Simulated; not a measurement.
C2H4GeO, SMILES `C=[CH][Ge][OH]` (charge 0, multiplicity 3).

Z-matrix (Å, degrees):
```
C
C 1 1.3382
H 2 1.0820 1 122.69
H 1 1.0832 2 122.85 3 179.36
H 2 1.0851 3 117.04 1 179.58
Ge 1 1.9438 4 114.21 2 179.03
O 6 1.8081 1 113.10 4 -177.68
H 7 0.9643 6 112.54 1 -106.52
```
Charge 0, spin multiplicity 3.

**Question.** Give the natural occupations of the active orbitals, the CASSCF energy and the corrected energy for the program with frozen-core SC-NEVPT2@CASSCF(6e,6o)/cc-pVTZ // B3LYP-D3(BJ)/def2-TZVP.

**Answer.** 
```yaml
natural_occupations: 1.97, 1.92, 1.00, 1.00, 0.08, 0.02
CASSCF energy: -2228.3688 Ha
corrected_energy: -2229.0375 Ha
```
